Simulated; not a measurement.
A set of 12 reactions (redistribution), with CCSD(T)/CBS values in kJ/mol:

| reaction | ΔE |
| --- | --- |
| `B[CH]([AlH2])BN` + `BF` → `NBF` + `B[CH](B)[AlH2]` | -17.0 |
| `C#[C][GeH]([NH2])[SH]` + `[OH][SnH2][F]` → `[NH2][GeH]([OH])[SH]` + `C#[C][SnH2][F]` | -9.7 |
| `[NH2][In]([NH2])[OH]` + `[O]=[W](=[S])([Cl])[Cl]` → `[NH2][In]([NH2])[Cl]` + `[O]=[W]([OH])(=[S])[Cl]` | -71.6 |
| `[SH][Al]([Cl])[Br]` + `C[S][Sn][O][SiH3]` → `[SiH3][O][Al]([Cl])[Br]` + `C[S][Sn][SH]` | -63.3 |
| `OB[SiH2][SiH2]F` + `B[SiH2]C` → `C[SiH2][SiH2][SiH2]F` + `BBO` | -21.7 |
| `C[Si](O)(F)[AlH][OH]` + `O=C(S)[TeH]` → `C[Si](O)(F)[TeH]` + `O=[C](S)[AlH][OH]` | -90.8 |
| `[Cl][In]([Cl])[GeH3]` + `N[SiH2][SiH2][SiH3]` → `[SiH3][SiH2][SiH2][GeH3]` + `[NH2][In]([Cl])[Cl]` | 69.7 |
| `B[SiH](F)F` + `O[SiH2]O[SiH2]Cl` → `O[SiH2]O[SiH](F)F` + `B[SiH2]Cl` | -29.0 |
| `FC1([SeH])C[SiH2]1` + `[CH3][Al]([CH3])[F]` → `[CH3][Al]([CH3])[SeH]` + `FC1(F)C[SiH2]1` | 97.9 |
| `C[Si@@H](O)O[Si@H](O)Cl` + `C[SiH2]O` → `C[SiH](O)[SiH2]O` + `CO[SiH](O)Cl` | 256.8 |
| `[NH2][Al]1[NH][SiH2]1` + `[CH3][Al]([NH2])[Br]` → `[Br][Al]1[NH][SiH2]1` + `[CH3][Al]([NH2])[NH2]` | 6.9 |
| `C[CH2][GeH]` + `SBCl` → `[GeH2]` + `CCB(S)Cl` | -15.1 |

Gas-phase electronic energies from the program, PBE0-D4/def2-TZVP geometries. CCSD(T)/CBS adds triple-zeta CCSD(T) − MP2 to the extrapolated MP2 energy (def2 sets, frozen cores). This one scheme is used for every species. DFT in def2-TZVPP. B3LYP here is the variant with VWN-RPA as its local correlation; programs differ in this. Elements past krypton have def2 core potentials. For Br, Ge, In, Se, Sn, Te, W outer-core shells are correlated without core-valence functions, which leaves a few kJ/mol of doubt a bond. Scalar relativity is left out up to krypton. Each species was taken in one conformer, which may not be the lowest. Close contacts that the SMILES don't draw, and that count in the energies: H···Al 2.01 Å in `B[CH](B)[AlH2]`.

Q: Give the mean, mean absolute and largest difference (level minus CCSD(T)/CBS, kJ/mol) for: r2SCAN-D4, PBE0-D4, ωB97X-V, B2PLYP, PBE, PBE0, B3LYP, HF/def2-TZVPP, SCS-MP2/def2-TZVPP, CCSD/def2-TZVPP, HF/def2-QZVPP, HF/CBS(def2), MP2/CBS(def2), CCSD/CBS(def2). (An estimate is asked.)

A: the program gave:
```tsv
level	mean	mean absolute	largest
r2SCAN-D4	-2.5	4.0	-13.5
PBE0-D4	-3.8	5.8	-18.1
ωB97X-V	-2.7	5.1	-15.5
B2PLYP	0.2	2.2	9.1
PBE	-2.4	7.2	-32.5
PBE0	-4.0	6.6	-20.7
B3LYP	-1.5	5.4	14.9
HF/def2-TZVPP	-6.4	11.4	-33.6
SCS-MP2/def2-TZVPP	2.0	2.9	8.0
CCSD/def2-TZVPP	-1.9	2.7	-9.1
HF/def2-QZVPP	-5.9	11.2	-31.7
HF/CBS(def2)	-5.9	11.2	-31.4
MP2/CBS(def2)	3.8	5.3	16.7
CCSD/CBS(def2)	-0.9	2.0	-5.9
```

The largest T1 diagnostic in the set is 0.022, for `[O]=[W]([OH])(=[S])[Cl]` (customary mark 0.02).

CCSD(T)/CBS is a level of theory with its own doubt, and the functionals carry their triple-zeta basis error, so these figures describe this set and don't rank the functionals.

Wall times of runs on species here (3 to 14 atoms): PBE0-D4/def2-TZVPP single point (48 runs), 0.3 to 12 s each on 2 to 8 threads, plus one NVIDIA H100 GPU for 4 of the runs; r2SCAN-D4/def2-TZVPP single point (48 runs), 0.7 to 22 s each on 2 to 8 threads, plus one NVIDIA H100 GPU for 4 of the runs; CCSD(T)/def2-QZVPP single point (6 runs), 4.8 s to 5.5 min each on 2 threads, plus one NVIDIA H100 GPU for 2 of the runs; MP2/def2-QZVPP single point (42 runs), 3.5 to 57 s each on 2 to 8 threads, plus one NVIDIA H100 GPU for 5 of the runs; CCSD(T)/def2-TZVPP single point (48 runs), 0.8 s to 7.7 min each on 2 to 8 threads, plus one NVIDIA H100 GPU for 7 of the runs; PBE0-D4/def2-TZVP vibrational analysis (35 runs), 2.1 s to 7.2 min each on 2 to 8 threads. They ran on various AMD EPYC, Arm Neoverse and Intel Xeon processors (where recorded). Some hosts and some GPUs were shared, so the times are rough. The program was a development build.
